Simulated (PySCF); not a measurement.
The vertical singlet excitations below were computed for one of the candidates. Method used: TDDFT CAM-B3LYP/def2-SVPD, vertical, gas phase, core orbitals frozen in the response in PySCF 2.14.0, density-fitted response routines. Geometries: GFN2-xTB, one conformer each.

| state | E (eV) | f |
| --- | --- | --- |
| S1 | 7.59 | 0.0023 |
| S2 | 8.13 | 0.0057 |
| S3 | 8.24 | 0.0027 |
| S4 | 8.25 | 0.060 |
| S5 | 8.29 | 0.024 |
| S6 | 8.39 | 0.041 |
| S7 | 8.40 | 0.161 |
| S8 | 8.59 | 0.027 |

Triplets computed (Tamm–Dancoff): 7.25, 7.89, 7.91 eV.

Orbital energies (eV): HOMO-3 -10.60, HOMO-2 -9.94, HOMO-1 -9.80, HOMO -9.23, LUMO 1.26, LUMO+1 1.70, LUMO+2 1.75.

Question: Which candidate is it? All have the formula C5H12Si.
A. `C1[C@H](C)C[C@H]1[SiH3]`
B. `C=CCCC[SiH3]`
C. `C=C[Si](C)(C)C`
D. `CCC[C@@H]1C[SiH2]1`
E. `C=C[SiH2]CCC`

Answer: A. Its S1, at 7.59 eV, is the highest among the candidates; the nearest of the others has S1 at 7.33 eV. S1 is HOMO→LUMO (84%), HOMO→LUMO+2 (12%). Löwdin shares by element: HOMO carbon 49% or more, silicon 17% (atoms not listed hold the other 34%); LUMO silicon 31%, carbon 12% or more, hydrogen 6% or more (atoms not listed hold the other 51%). At the same level the other candidates give, for their lowest levels:
- `C=C[Si](C)(C)C`: 6.61 eV (f 0.005); 7.20 eV (f 0.416); 7.49 eV (f 0.089); 7.83 eV (f 0.024); 8.03 eV (f 0.020); T1 4.35 eV; HOMO -8.98, LUMO 0.98 eV
- `CCC[C@@H]1C[SiH2]1`: 6.22 eV (f 0.226); 6.29 eV (f 0.001); 6.77 eV (f 0.043); 6.89 eV (f 0.015); 7.16 eV (f 0.009); T1 4.82 eV; HOMO -7.87, LUMO 1.16 eV
- `C=C[SiH2]CCC`: 6.74 eV (f 0.014); 7.25 eV (f 0.498); 7.51 eV (f 0.029); 7.75 eV (f 0.005); 8.05 eV (f 0.019); T1 4.36 eV; HOMO -9.05, LUMO 0.90 eV
- `C=CCCC[SiH3]`: 7.33 eV (f 0.023); 7.47 eV (f 0.535); 7.77 eV (f 0.044); 7.83 eV (f 0.002); 8.10 eV (f 0.007); T1 4.50 eV; HOMO -8.75, LUMO 1.21 eV

Without π bonds the low states are Rydberg-like; a valence basis with one diffuse set may place them up to an eV too high.

Timing: 5 timed runs behind this (TDDFT CAM-B3LYP/def2-SVPD; inputs of 18 atoms) took 65 to 95 s of wall time each (median 83 s), on one thread of Arm Neoverse N1 or Intel Xeon Platinum 8259CL (where recorded). Some hosts were shared with other jobs.
